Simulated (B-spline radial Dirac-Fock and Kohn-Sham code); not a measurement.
# Form factor and incoherent scattering function of Es⁶³⁺

System: the Es⁶³⁺ ion, [Ar] 3d10 4s2 4p6.

These are calculated numbers from a radial B-spline solver; the model is configuration-average Dirac-Fock orbitals. f₀ is the Fourier transform of the spherical electron density, S the Waller-Hartree incoherent function, and s = sin θ/λ. The electron scattering factor follows from the Mott-Bethe formula f_e = 0.023934 Å⁻¹·(Z − f₀)/s².

```tsv
s (Å⁻¹)	f₀	S	f_e (Å)
0	36.000	0.000	–
0.05	35.981	0.019	603.317
0.1	35.925	0.076	150.965
0.15	35.831	0.169	67.195
0.2	35.700	0.299	37.875
0.25	35.534	0.463	24.304
0.3	35.332	0.661	16.931
0.35	35.096	0.889	12.485
0.4	34.828	1.145	9.599
0.45	34.528	1.428	7.620
0.5	34.199	1.735	6.204
0.6	33.458	2.408	4.357
0.7	32.621	3.143	3.242
0.8	31.704	3.922	2.517
0.9	30.724	4.726	2.017
1	29.697	5.541	1.659
1.1	28.641	6.357	1.392
1.2	27.570	7.166	1.187
1.4	25.441	8.742	0.898
1.6	23.401	10.247	0.707
1.8	21.512	11.668	0.572
2	19.803	12.994	0.474
2.5	16.316	15.849	0.317
3	13.689	18.112	0.227
3.5	11.575	20.016	0.171
4	9.801	21.719	0.133
5	7.192	24.644	0.088
6	5.731	26.951	0.062
```

f₀ starts at the number of electrons, 36, and has fallen to half at s ≈ 2.26 Å⁻¹. The sum of ⟨r²⟩ over the electrons is 1.024 bohr². For an ion f_e diverges as s goes to zero, because of the net charge.
